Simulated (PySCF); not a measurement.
## SMILES FC(F)(F)[SiH2][SiH2]n1cccc1, C₅H₈F₃NSi₂

Molfile (atoms numbered from 1):
```
C5H8F3NSi2
     RDKit          3D

 19 19  0  0  0  0  0  0  0  0999 V2000
    3.9396    0.9580    0.3785 F   0  0  0  0  0  0  0  0  0  0  0  0
    3.6591   -0.3374    0.1590 C   0  0  0  0  0  0  0  0  0  0  0  0
    3.9064   -0.5784   -1.1390 F   0  0  0  0  0  0  0  0  0  0  0  0
    4.5292   -1.0600    0.8722 F   0  0  0  0  0  0  0  0  0  0  0  0
    1.8115   -0.7263    0.5926 Si  0  0  0  0  0  4  0  0  0  0  0  0
    0.4821    0.6967   -0.7134 Si  0  0  0  0  0  4  0  0  0  0  0  0
   -1.2074    0.3799   -0.2784 N   0  0  0  0  0  0  0  0  0  0  0  0
   -1.7711   -0.8634   -0.0644 C   0  0  0  0  0  0  0  0  0  0  0  0
   -3.1133   -0.7067    0.1850 C   0  0  0  0  0  0  0  0  0  0  0  0
   -3.3915    0.6882    0.1193 C   0  0  0  0  0  0  0  0  0  0  0  0
   -2.2079    1.3249   -0.1673 C   0  0  0  0  0  0  0  0  0  0  0  0
    1.5876   -2.1674    0.2823 H   0  0  0  0  0  0  0  0  0  0  0  0
    1.6257   -0.4690    2.0482 H   0  0  0  0  0  0  0  0  0  0  0  0
    0.7515    2.1229   -0.3795 H   0  0  0  0  0  0  0  0  0  0  0  0
    0.7293    0.4662   -2.1670 H   0  0  0  0  0  0  0  0  0  0  0  0
   -1.1694   -1.7700   -0.1152 H   0  0  0  0  0  0  0  0  0  0  0  0
   -3.8201   -1.5067    0.3972 H   0  0  0  0  0  0  0  0  0  0  0  0
   -4.3543    1.1718    0.2738 H   0  0  0  0  0  0  0  0  0  0  0  0
   -1.9901    2.3842   -0.2917 H   0  0  0  0  0  0  0  0  0  0  0  0
  1  2  1  0
  2  3  1  0
  2  4  1  0
  2  5  1  0
  5  6  1  0
  6  7  1  0
  7  8  1  0
  8  9  2  0
  9 10  1  0
 10 11  2  0
 11  7  1  0
  5 12  1  0
  5 13  1  0
  6 14  1  0
  6 15  1  0
  8 16  1  0
  9 17  1  0
 10 18  1  0
 11 19  1  0
M  END
```

Method used: PySCF, quadratic response CAM-B3LYP/def2-SVPD first hyperpolarisability, Taylor convention, gas phase. Geometry: PBE0-D3(BJ)/def2-SVP.

Task: Give the tensor of the second harmonic β(−2ω;ω,ω) at 1064 nm in the axes of these coordinates.

Result: In au, Taylor convention; rows are the first index (the induced dipole):
```csv
,xx,yy,zz,xy,xz,yz
x,-91.2,+6.9,+7.4,+22.7,+6.9,+15.0
y,+24.0,+4.3,+0.1,+2.6,+15.2,+3.9
z,+8.6,+3.3,-5.3,+15.0,+8.5,+0.1
```
Norm of βᵢ = ⅓ Σⱼ (βᵢⱼⱼ + βⱼᵢⱼ + βⱼⱼᵢ): 83.9 au, hyper-Rayleigh value 40.6 au.

Run time: the PySCF run behind this (19 atoms in its input) took 2.2 min on one thread of Arm Neoverse V1, with a peak memory of 1.4 GiB. The host was shared with other jobs, which can slow a run.
